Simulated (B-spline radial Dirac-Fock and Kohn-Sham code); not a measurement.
These are calculated numbers from a radial B-spline solver; the model is one-electron (LDA, Dirac) transition rates at Dirac-Fock energies. Free neutral atoms.

Problem. Order these holes by natural width, smallest first.
A. Ge L2 (2p1/2)
B. W L2 (2p1/2)
C. Zr M4 (3d3/2)
D. Mt L2 (2p1/2)
E. Pd K (1s)

Solution. C (0.0863 eV), A (0.866 eV), B (4.87 eV), E (6.10 eV), D (15.5 eV).
